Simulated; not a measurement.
The actinium ion Ac0.4+, configuration [Kr] 4d(up 5, down 4.6) 4f14 5s2 5p6 5d10 6s2 6p6 6d1 7s2 (fractional occupations, a model configuration). All-electron calculation, scalar-relativistic Kohn-Sham, PBE, spin-polarised, spherical densities, point nucleus; open shells are filled with parallel spins first (spin-orbit coupling, left out, can overturn this in heavy ions). Program: a radial shooting solver on a logarithmic mesh with Libxc functionals. Some entries of the table are withheld. Estimate them.

orbital  occ.  eigenvalue (eV)  r(max) (bohr)  <1/r> (bohr^-1)
1s up       1        -107142.6       0.008602            116.0
1s down     1        -107142.6       0.008602            116.0
2s up       1        -19793.89        0.05075            27.31
2s down     1        -19793.47        0.05075            27.31
2p up       3        -16616.06        0.04303            23.16
2p down     3        -16615.71        0.04303            23.16
3s up       1        -4947.780         0.1434            10.09
3s down     1        -4947.600         0.1434            10.09
3p up       3        -4058.253         0.1455            8.910
3p down     3        -4058.057         0.1455            8.910
3d up       5        -3249.638         0.1187            8.298
3d down     5        -3249.309         0.1187            8.298
4s up       1        -1239.945         0.3201            4.390
4s down     1        -1239.208         0.3201            4.390
4p up       3        -948.7470         0.3406            3.890
4p down     3        -948.0288         0.3406            3.890
4d up       5        -643.1703         0.3442            3.514
4d down   4.6        -642.4618         0.3442            3.514
4f up       7        -314.5540         0.3014            3.165
4f down     7        -313.9548         0.3014            3.165
5s up       1        -271.6614         0.6716            1.955
5s down     1        -271.4567         0.6717            1.954
5p up       3        -183.1715         0.7452            1.691
5p down     3        -183.0224         0.7454            1.691
5d up       5         -87.1065         0.8501            1.388
5d down     5         -87.0023         0.8504            1.388
6s up       1         -45.2134          1.448           0.8301
6s down     1         -45.0028          1.446           0.8325
6p up       3         -24.1593            (1)           0.6647
6p down     3         -23.7971            (2)           0.6681
7s up       1          -6.3686          3.572           0.3108
7s down     1          -5.9594          3.602           0.3056
6d up       1          -5.1520          2.511              (3)
6d down     0          -4.6602          2.508              (4)

Answer. 
(1) 6p up r(max) (bohr): 1.726
(2) 6p down r(max) (bohr): 1.720
(3) 6d up <1/r> (bohr^-1): 0.4036
(4) 6d down <1/r> (bohr^-1): 0.4002

Run time: the calculation behind this needed 0.32 s on one thread (processor not recorded).
